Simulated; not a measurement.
Consider the substitution at a C–Br bond: `N=C(N)Br` + HCl → `N=C(N)Cl` + HBr.

Isolated molecules relaxed with PBE0-D4/def2-TZVP; ΔE leaves out vibrations. CCSD(T)/CBS is the MP2 limit (def2-TZVPP, def2-QZVPP) plus CCSD(T) − MP2 in def2-TZVPP, frozen cores. This one scheme is used for every species. For Br outer-core shells are correlated without core-valence functions, which leaves a few kJ/mol of doubt a bond. Scalar relativity is left out up to krypton. One conformer a species, not always the lowest.

`N=C(N)Br`:

Z-matrix (Å, degrees):
```
C
N 1 1.362
Br 1 1.918 2 110.8
N 1 1.253 2 131.1 3 -177.7
H 2 1.004 1 118.7 3 -16.6
H 2 1.007 1 117.5 3 -166.4
H 4 1.019 1 112.3 2 -2.1
```

HCl:

Z-matrix (Å, degrees):
```
Cl
H 1 1.279
```

`N=C(N)Cl`:

Z-matrix (Å, degrees):
```
C
N 1 1.356
Cl 1 1.771 2 111.0
N 1 1.253 2 124.6 3 178.2
H 2 1.003 1 118.7 3 20.8
H 2 1.007 1 115.5 3 169.3
H 4 1.011 1 113.3 2 -176.3
```

HBr:

Cartesian coordinates in Å:
```
Br 0.398 -0.472 0.351
H -0.398 0.472 -0.351
```

```csv
level,ΔE (eV)
CCSD(T)/def2-SVP,-0.26
CCSD/def2-TZVPP,-0.15
```

Task: What does CCSD(T)/CBS give? (An estimate is asked.)

Result: Computed: -0.16 eV. The listed levels differ from it by -0.10, 0.01 eV.

Task: What do rigid-rotor, harmonic-oscillator terms from PBE0-D4/def2-TZVP frequencies (298.15 K, 1 bar) make of the CCSD(T)/CBS value? (An estimate is asked.)

Result: the program gave: ΔZPE = +0.01 eV, ΔH = -0.16 eV, ΔS = -1 J/(mol·K), ΔG = -0.16 eV.

Largest T1 diagnostic among the species: 0.013.

Leaving LDA and LC-ωPBE aside and taking each functional with its dispersion term where it has one, the values, not all of them listed here, spread over 0.04 eV, from r2SCAN-D4 to PBE-QIDH. At CCSD(T), def2-SVP lies −0.10 eV from the extrapolated value and def2-TZVPP +0.01 eV.

CCSD(T)/CBS has its own doubt, a few kJ/mol and more with outer-core shells, so smaller differences from it don't rank the levels.

Wall times of runs on species here (2 to 7 atoms): CCSD(T)/def2-SVP single point (4 runs), 0.1 to 2.7 s each; LC-wPBE/def2-TZVPP single point (3 runs), 0.55 to 1.6 s each; r2SCAN-D4/def2-TZVPP single point (4 runs), 0.6 to 2.9 s each; PBE0-D4/def2-TZVP relaxation (4 runs), 0.65 to 15 s each; MP2/def2-QZVPP single point (2 runs), 9 to 10 s each; PBE0-D4/def2-TZVP vibrational analysis (4 runs), 1.5 to 54 s each. They ran on 2 to 4 threads of AMD EPYC 7R13 or Intel Xeon Platinum 8581C (where recorded). Some hosts were shared, so the times are rough. The program was a development build.
